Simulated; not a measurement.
Polarisabilities and homonuclear dispersion coefficients (atomic units). Calculated with a radial shooting solver on a logarithmic mesh with Libxc functionals: scalar-relativistic Kohn-Sham, LB94 model potential, spin-polarised, spherical densities, finite nucleus; open shells are filled with parallel spins first (spin-orbit coupling, left out, can overturn this in heavy ions); Fermi nuclear charge, rms radius of each element as measured or else 0.836 A^(1/3) + 0.57 fm. Response by self-consistent Sternheimer equations with the Hartree and adiabatic LDA kernel, the relativistic mass of each level held fixed and spin-orbit coupling left out. For heavy and open-shell atoms this level of theory can miss by tens of per cent. "Uncoupled" leaves out the induced potential. Quadrupole and octupole values are given only where no p, d or f shell is open.

Ag: configuration [Kr] 4d10 5s1; alpha1 (bohr^3) 33.34; alpha1, uncoupled 54.87; alpha2 (bohr^5) 243.1; alpha3 (bohr^7) 3499; C6 244.7; C8 9457; recommended alpha1 55 +/- 8
P2+: configuration [Ne] 3s2 3p1; alpha1 (bohr^3) 8.864; alpha1, uncoupled 14.89; C6 31.23
Sc+: configuration [Ar] 3d1 4s1; alpha1 (bohr^3) 45.54; alpha1, uncoupled 59.95; C6 274.3
Br+: configuration [Ar] 3d10 4s2 4p4; alpha1 (bohr^3) 12.18; alpha1, uncoupled 18.77; C6 74.70
Sg2+: configuration [Rn] 5f14 6d3 7s1; alpha1 (bohr^3) 19.67; alpha1, uncoupled 32.32; C6 162.4
C2+: configuration [He] 2s2; alpha1 (bohr^3) 4.347; alpha1, uncoupled 8.510; alpha2 (bohr^5) 5.477; alpha3 (bohr^7) 18.02; C6 6.483; C8 61.15
Te+: configuration [Kr] 4d10 5s2 5p3; alpha1 (bohr^3) 21.80; alpha1, uncoupled 34.94; C6 182.3

Recommended values: Schwerdtfeger and Nagle, table of static dipole polarisabilities (2023 update), measured or computed.

Cost: 7 timed runs behind this needed 0.2 to 5.5 s of wall time each (median 1.1 s), on one thread (processor not recorded).
